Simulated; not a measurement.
All-electron atom: Nd4+ in [Xe] 4f2.

Calculated with a radial shooting solver on a logarithmic mesh with Libxc functionals: Dirac Kohn-Sham, LDA (Slater exchange, VWN5 correlation), spin-unpolarised, spherical densities, finite nucleus; open shells fill j = l - 1/2 first; Fermi nuclear charge, rms radius 4.9123 fm.

Energy parts (eV):
| part | energy |
|---|---|
| total | -261761.53 |
| kinetic | 282211.13 |
| electron-nucleus | -636916.48 |
| Hartree | 98776.63 |
| exchange-correlation | -5832.81 |

Orbitals (lengths in bohr, moments of r in powers of bohr; r(max) is where P^2 peaks):
1s1/2: occ. 2; eigenvalue (eV) -43364.52; <r^2> 0.0007611; r(max) 0.01511; <r> 0.02365; <1/r> 65.99
2s1/2: occ. 2; eigenvalue (eV) -7055.747; <r^2> 0.01199; r(max) 0.08573; <r> 0.1006; <1/r> 15.62
2p1/2: occ. 2; eigenvalue (eV) -6680.989; <r^2> 0.008759; r(max) 0.06509; <r> 0.08426; <1/r> 15.61
2p3/2: occ. 4; eigenvalue (eV) -6161.690; <r^2> 0.01001; r(max) 0.07055; <r> 0.09067; <1/r> 14.03
3s1/2: occ. 2; eigenvalue (eV) -1572.713; <r^2> 0.08118; r(max) 0.2443; <r> 0.2663; <1/r> 5.655
3p1/2: occ. 2; eigenvalue (eV) -1412.245; <r^2> 0.07613; r(max) 0.2310; <r> 0.2559; <1/r> 5.573
3p3/2: occ. 4; eigenvalue (eV) -1308.672; <r^2> 0.08351; r(max) 0.2428; <r> 0.2684; <1/r> 5.176
3d3/2: occ. 4; eigenvalue (eV) -1027.945; <r^2> 0.06771; r(max) 0.1941; <r> 0.2396; <1/r> 5.048
3d5/2: occ. 6; eigenvalue (eV) -1005.547; <r^2> 0.06979; r(max) 0.1974; <r> 0.2435; <1/r> 4.948
4s1/2: occ. 2; eigenvalue (eV) -353.7888; <r^2> 0.4135; r(max) 0.5647; <r> 0.6052; <1/r> 2.365
4p1/2: occ. 2; eigenvalue (eV) -293.0570; <r^2> 0.4381; r(max) 0.5716; <r> 0.6205; <1/r> 2.263
4p3/2: occ. 4; eigenvalue (eV) -270.1341; <r^2> 0.4779; r(max) 0.5966; <r> 0.6483; <1/r> 2.130
4d3/2: occ. 4; eigenvalue (eV) -169.8727; <r^2> 0.5557; r(max) 0.6109; <r> 0.6925; <1/r> 1.919
4d5/2: occ. 6; eigenvalue (eV) -165.7672; <r^2> 0.5712; r(max) 0.6190; <r> 0.7022; <1/r> 1.886
4f5/2: occ. 2; eigenvalue (eV) -50.3394; <r^2> 1.002; r(max) 0.6337; <r> 0.8960; <1/r> 1.417
4f7/2: occ. 0; eigenvalue (eV) -49.8216; <r^2> 1.018; r(max) 0.6380; <r> 0.9031; <1/r> 1.406
5s1/2: occ. 2; eigenvalue (eV) -83.1755; <r^2> 2.184; r(max) 1.281; <r> 1.397; <1/r> 0.9586
5p1/2: occ. 2; eigenvalue (eV) -65.3925; <r^2> 2.635; r(max) 1.383; <r> 1.531; <1/r> 0.8654
5p3/2: occ. 4; eigenvalue (eV) -61.5606; <r^2> 2.873; r(max) 1.446; <r> 1.599; <1/r> 0.8211
5d3/2: occ. 0; eigenvalue (eV) -36.6205; <r^2> 4.687; r(max) 1.787; <r> 2.034; <1/r> 0.6331
5d5/2: occ. 0; eigenvalue (eV) -36.1452; <r^2> 4.798; r(max) 1.810; <r> 2.059; <1/r> 0.6246
5f5/2: occ. 0; eigenvalue (eV) -16.4911; <r^2> 14.15; r(max) 3.108; <r> 3.526; <1/r> 0.3654
5f7/2: occ. 0; eigenvalue (eV) -16.4518; <r^2> 14.24; r(max) 3.120; <r> 3.537; <1/r> 0.3646
6s1/2: occ. 0; eigenvalue (eV) -30.2999; <r^2> 9.805; r(max) 2.823; <r> 2.970; <1/r> 0.4401
6p1/2: occ. 0; eigenvalue (eV) -24.9595; <r^2> 12.28; r(max) 3.152; <r> 3.320; <1/r> 0.3944
6p3/2: occ. 0; eigenvalue (eV) -24.0303; <r^2> 13.13; r(max) 3.269; <r> 3.433; <1/r> 0.3804

The highest occupied level is 4f5/2 at -50.339 eV. Summed over all electrons, <r^2> = 33.82 bohr^2, which gives a Langevin (diamagnetic) susceptibility term of -26.8 x 10^-6 cm^3/mol.

Cost: the calculation behind this took 0.21 s on one thread (processor not recorded).
